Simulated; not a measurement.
Reaction (substitution at a C–C bond): `CC(C)S` + `O[SiH](Br)O[SiH3]` → `CO[SiH](Br)O[SiH3]` + `CCS`

Computed with an electronic-structure code on PBE0-D4/def2-TZVP structures; ΔE is electronic, products minus reactants. CCSD(T)/CBS is the MP2 limit (def2-TZVPP, def2-QZVPP) plus CCSD(T) − MP2 in def2-TZVPP, frozen cores. Functionals use def2-TZVPP. For Br outer-core shells are correlated without core-valence functions, which leaves a few kJ/mol of doubt a bond. Scalar relativity is left out up to krypton. One conformer a species, not always the lowest.

`CC(C)S`:

Cartesian coordinates in Å:
```
C -1.057 0.696 -0.409
C 0.290 0.000 -0.462
C 0.997 0.007 0.881
S 0.160 -1.681 -1.153
H -1.540 0.702 -1.386
H -1.724 0.189 0.295
H -0.940 1.730 -0.070
H 0.923 0.505 -1.200
H 1.137 1.034 1.234
H 0.403 -0.525 1.630
H 1.972 -0.476 0.819
H -0.620 -2.182 -0.179
```

`O[SiH](Br)O[SiH3]`:

```xyz
10

O    -0.335    1.677   -1.792
Si   -0.940    0.756   -0.601
Br   -1.727   -1.150   -1.444
O     0.168    0.373    0.511
Si    0.968   -0.850    1.265
H     0.270    1.287   -2.426
H    -2.040    1.515    0.006
H     1.813   -1.580    0.287
H     0.000   -1.788    1.885
H     1.823   -0.239    2.309
```

`CO[SiH](Br)O[SiH3]`:

Cartesian coordinates in Å:
```
C 1.798 -1.623 -0.727
O 0.656 -1.050 -0.127
Si -0.376 -0.020 -0.834
Br 0.763 1.721 -1.629
O -1.433 0.474 0.273
Si -1.609 1.414 1.613
H 2.265 -2.282 0.005
H 2.515 -0.851 -1.020
H 1.532 -2.213 -1.610
H -1.092 -0.629 -1.969
H -0.311 1.559 2.316
H -2.113 2.749 1.210
H -2.595 0.751 2.500
```

`CCS`:

```xyz
9

C    -0.452    0.707    0.472
C     0.122   -0.657    0.155
S     1.467   -0.631   -1.060
H     0.326    1.385    0.826
H    -1.223    0.630    1.244
H    -0.910    1.156   -0.413
H     0.576   -1.103    1.043
H    -0.653   -1.348   -0.186
H     0.748   -0.138   -2.082
```

| species | ωB97M-V energy (Eh) |
| --- | --- |
| `CC(C)S` | -517.28796 |
| `O[SiH](Br)O[SiH3]` | -3306.64850 |
| `CO[SiH](Br)O[SiH3]` | -3345.93341 |
| `CCS` | -477.98027 |

**Question.** Work out ΔE.

**Answer.** ΔE = (-3345.93341) + (-477.98027) − (-517.28796) − (-3306.64850) = 0.02278 Eh = +59.8 kJ/mol. CCSD(T)/CBS gives +63.2 kJ/mol.

Largest T1 diagnostic among the species: 0.010.

In def2-TZVPP, CCSD(T) changes the Hartree–Fock value by +16.1 kJ/mol (the triples alone add +1.9 kJ/mol) and MP2 changes it by +23.1 kJ/mol.

Wall-clock times of runs on species here (9 to 13 atoms): PBE0-D4/def2-TZVPP single point (4 runs), 1.6 to 7 s each on 2 to 4 threads, plus one NVIDIA H100 GPU for one of the runs; wB97M-V/def2-TZVPP single point (4 runs), 4.5 to 12 s each on 2 to 4 threads, plus one NVIDIA H100 GPU for one of the runs; CCSD(T)/def2-TZVPP single point (4 runs), 15 s to 3.7 min each on 2 to 4 threads, plus one NVIDIA H100 GPU for one of the runs; PBE0-D4/def2-TZVP vibrational analysis (3 runs), 50 s to 3 min each on 4 threads. They ran on various AMD EPYC and Intel Xeon processors (where recorded). Some hosts and some GPUs were shared, so the times are rough. The program was a development build.
